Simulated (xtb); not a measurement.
H$_{2}$B$_{3}$O$_{3}$, charge +1, singlet, from a rough starting geometry (a state made from the parent by changing its charge); GFN2-xTB in xtb 6.7.1.

Here is a job for xtb.
```
$ xtb mol.xyz --gfn 2 --chrg 1 --opt vtight --json

# file mol.xyz
8

B      0.91616130     1.14881510    -0.50522891
O      1.54792896     0.08865799    -0.16526000
B      0.69663904    -1.00066413     0.25068743
O     -0.59272655    -0.72602153     0.33151668
B     -1.18668174     0.43321865     0.03899901
O     -0.32514028     1.51542595    -0.44573968
H      1.25124127    -2.07655884     0.55024465
H     -2.36305055     0.62302742     0.06219137
```

What the program printed (banner, timings and long lists left out):

```
   ID    Z sym.   atoms
    1    5 B      1, 3, 5
    2    8 O      2, 4, 6
    3    1 H      7, 8

           -------------------------------------------------
          |                Calculation Setup                |
           -------------------------------------------------

           -------------------------------------------------
          |                 G F N 2 - x T B                 |
           -------------------------------------------------

          ...................................................
          :                      SETUP                      :
          :.................................................:
          :  # basis functions                  26          :
          :  # atomic orbitals                  26          :
          :  # shells                           14          :
          :  # electrons                        28          :
          :  max. iterations                   250          :
          :  Hamiltonian                  GFN2-xTB          :
          :  restarted?                      false          :
          :  GBSA solvation                  false          :
          :  PC potential                    false          :
          :  electronic temp.          300.0000000     K    :
          :  accuracy                    1.0000000          :
          :  -> integral cutoff          0.2500000E+02      :
          :  -> integral neglect         0.1000000E-07      :
          :  -> SCF convergence          0.1000000E-05 Eh   :
          :  -> wf. convergence          0.1000000E-03 e    :
          :  Broyden damping             0.4000000          :
          :  net charge                          1          :
          :  unpaired electrons                  0          :
          ...................................................

 iter      E             dE          RMSdq      gap      omega  full diag
   1    -16.6059339 -0.166059E+02  0.128E+01    4.82       0.0  T
   2    -16.7561024 -0.150168E+00  0.774E+00    2.85       1.0  T
   3    -16.7379506  0.181518E-01  0.304E+00    4.39       1.0  T
   4    -16.7743335 -0.363829E-01  0.928E-01    2.97       1.0  T
   5    -16.7816537 -0.732023E-02  0.511E-01    3.53       1.0  T
   6    -16.7823169 -0.663120E-03  0.991E-02    3.42       1.0  T
   7    -16.7823465 -0.296653E-04  0.262E-02    3.45       1.4  T
   8    -16.7823483 -0.175413E-05  0.787E-03    3.44       4.5  T
   9    -16.7823484 -0.100195E-06  0.458E-03    3.44       7.7  T
  10    -16.7823484 -0.190969E-07  0.982E-04    3.44      36.0  T
  11    -16.7823484 -0.905505E-09  0.302E-04    3.44     117.2  T

   *** convergence criteria satisfied after 11 iterations ***

         :::::::::::::::::::::::::::::::::::::::::::::::::::::
         ::                     SUMMARY                     ::
         :::::::::::::::::::::::::::::::::::::::::::::::::::::
         :: total energy             -16.670641293069 Eh    ::
         :: gradient norm              0.073012918045 Eh/a0 ::
         :: HOMO-LUMO gap              3.437140103969 eV    ::
         ::.................................................::
         :: SCC energy               -16.782347552224 Eh    ::
         :: -> isotropic ES            0.208431323769 Eh    ::
         :: -> anisotropic ES         -0.000445354145 Eh    ::
         :: -> anisotropic XC         -0.004464187481 Eh    ::
         :: -> dispersion             -0.003469739015 Eh    ::
         :: repulsion energy           0.111706259155 Eh    ::
         :: add. restraining           0.000000000000 Eh    ::
         :: total charge               1.000000000000 e     ::
         :::::::::::::::::::::::::::::::::::::::::::::::::::::

      -----------------------------------------------------------
     |                   =====================                   |
     |                        A N C O P T                        |
     |                   =====================                   |
     |               Approximate Normal Coordinate               |
     |                Rational Function Optimizer                |
      -----------------------------------------------------------
      -----------------------------------------------------------
     |                   =====================                   |
     |                        A N C O P T                        |
     |                   =====================                   |
     |               Approximate Normal Coordinate               |
     |                Rational Function Optimizer                |
      -----------------------------------------------------------

          ...................................................
          :                      SETUP                      :
          :.................................................:
          :   optimization level         verytight          :
          :   max. optcycles                   200          :
          :   ANC micro-cycles                  20          :
          :   degrees of freedom                18          :
          :.................................................:
          :   RF solver                   davidson          :
          :   write xtbopt.log                true          :
          :   linear?                        false          :
          :   energy convergence         0.1000000E-06 Eh   :
          :   grad. convergence          0.2000000E-03 Eh/α :
          :   maxmium RF displ.          1.0000000          :
          :   Hlow (freq-cutoff)         0.1000000E-01      :
          :   Hmax (freq-cutoff)         5.0000000          :
          :   S6 in model hess.         20.0000000          :
          ...................................................

generating ANC from exact Hessian ...
Using Lindh-Hessian (1995)
 Shifting diagonal of input Hessian by    0.0000000000000000
 Lowest  eigenvalues of input Hessian
    0.000000    0.000000    0.000000    0.000000    0.000000    0.000000
[...]
 * total energy  :   -16.6706413 Eh     change       -0.2220233E-09 Eh
 * total energy  :   -16.6762394 Eh     change       -0.5598065E-02 Eh
 * total energy  :   -16.6769529 Eh     change       -0.7135127E-03 Eh
 * total energy  :   -16.6774840 Eh     change       -0.5311468E-03 Eh
 * total energy  :   -16.6775467 Eh     change       -0.6266223E-04 Eh
 * total energy  :   -16.6775864 Eh     change       -0.3971370E-04 Eh
 * total energy  :   -16.6775899 Eh     change       -0.3471058E-05 Eh
 * total energy  :   -16.6775897 Eh     change        0.1875675E-06 Eh
 * total energy  :   -16.6775912 Eh     change       -0.1571979E-05 Eh
 * total energy  :   -16.6775914 Eh     change       -0.1179910E-06 Eh
 * total energy  :   -16.6775914 Eh     change       -0.6289849E-07 Eh
   *** GEOMETRY OPTIMIZATION CONVERGED AFTER 11 ITERATIONS ***
[...]
   3    -16.8103504 -0.355271E-14  0.837E-06    4.14    4224.2  T

   *** convergence criteria satisfied after 3 iterations ***

         :::::::::::::::::::::::::::::::::::::::::::::::::::::
         ::                     SUMMARY                     ::
         :::::::::::::::::::::::::::::::::::::::::::::::::::::
         :: total energy             -16.677591430323 Eh    ::
         :: gradient norm              0.000116236195 Eh/a0 ::
         :: HOMO-LUMO gap              4.142380974139 eV    ::
         ::.................................................::
         :: SCC energy               -16.810349634716 Eh    ::
         :: -> isotropic ES            0.209577542212 Eh    ::
         :: -> anisotropic ES         -0.000125107576 Eh    ::
         :: -> anisotropic XC         -0.004750782201 Eh    ::
         :: -> dispersion             -0.003467529918 Eh    ::
         :: repulsion energy           0.132758204393 Eh    ::
         :: add. restraining           0.000000000000 Eh    ::
         :: total charge               1.000000000000 e     ::
         :::::::::::::::::::::::::::::::::::::::::::::::::::::

           -------------------------------------------------
          |                Property Printout                |
           -------------------------------------------------

    * Orbital Energies and Occupations

         #    Occupation            Energy/Eh            Energy/eV
      -------------------------------------------------------------
         1        2.0000           -0.9724360             -26.4613
         2        2.0000           -0.9668965             -26.3106
         3        2.0000           -0.9471434             -25.7731
         4        2.0000           -0.8697622             -23.6674
         5        2.0000           -0.8625587             -23.4714
         6        2.0000           -0.8389706             -22.8296
         7        2.0000           -0.8349094             -22.7190
         8        2.0000           -0.8333061             -22.6754
         9        2.0000           -0.7693142             -20.9341
        10        2.0000           -0.7635529             -20.7773
        11        2.0000           -0.7530431             -20.4913
        12        2.0000           -0.7449656             -20.2715
        13        2.0000           -0.6977870             -18.9878
        14        2.0000           -0.6850831             -18.6421 (HOMO)
        15                         -0.5328534             -14.4997 (LUMO)
        16                         -0.5008375             -13.6285
        17                         -0.4605920             -12.5333
        18                         -0.3692523             -10.0479
        19                         -0.0547991              -1.4912
        20                         -0.0520466              -1.4163
        21                         -0.0204906              -0.5576
        22                          0.1555582               4.2330
        23                          0.1741434               4.7387
        24                          0.2825411               7.6883
        25                          0.3485793               9.4853
        26                          0.6505007              17.7010
      -------------------------------------------------------------
                  HL-Gap            0.1522297 Eh            4.1424 eV
             Fermi-level           -0.6089682 Eh          -16.5709 eV

     #   Z          covCN         q      C6AA      α(0)
     1   5 B        1.938     0.579    28.367    11.206
     2   8 O        1.571    -0.201    17.417     5.631
     3   5 B        2.726     0.431    15.407     6.576
     4   8 O        1.577    -0.221    17.732     5.682
     5   5 B        2.726     0.431    15.407     6.577
     6   8 O        1.571    -0.201    17.418     5.631
     7   1 H        0.941     0.091     1.864     2.134
     8   1 H        0.941     0.091     1.863     2.134

 Mol. C6AA /au·bohr⁶  :        793.163461
 Mol. C8AA /au·bohr⁸  :      21750.676530
 Mol. α(0) /au        :         45.571810

Wiberg/Mayer (AO) data.
largest (>0.10) Wiberg bond orders for each atom

 ---------------------------------------------------------------------------
     #   Z sym  total        # sym  WBO       # sym  WBO       # sym  WBO
 ---------------------------------------------------------------------------
     1   5 B    3.316 --     6 O    1.566     2 O    1.566
     2   8 O    2.564 --     1 B    1.566     3 B    0.854
     3   5 B    3.183 --     4 O    1.246     7 H    0.942     2 O    0.854
     4   8 O    2.596 --     5 B    1.247     3 B    1.246
     5   5 B    3.183 --     4 O    1.247     8 H    0.942     6 O    0.853
     6   8 O    2.564 --     1 B    1.566     5 B    0.853
     7   1 H    0.992 --     3 B    0.942
     8   1 H    0.992 --     5 B    0.942
 ---------------------------------------------------------------------------

Topologies differ in total number of bonds
Writing topology from bond orders to xtbtopo.mol

molecular dipole:
                 x           y           z       tot (Debye)
 q only:        0.145       0.199      -0.056
   full:        0.633       0.807      -0.314       2.726
molecular quadrupole (traceless):
                xx          xy          yy          xz          yz          zz
 q only:        2.677      -1.910       1.224      -0.188      -1.658      -3.901
  q+dip:        1.704      -0.288       1.230      -0.478      -1.492      -2.934
   full:       -0.089       1.785       0.776      -0.673      -0.765      -0.688

optimized geometry written to: xtbopt.xyz

           -------------------------------------------------
          | TOTAL ENERGY              -16.677591430323 Eh   |
          | GRADIENT NORM               0.000116236195 Eh/α |
          | HOMO-LUMO GAP               4.142380974139 eV   |
           -------------------------------------------------

normal termination of xtb
```
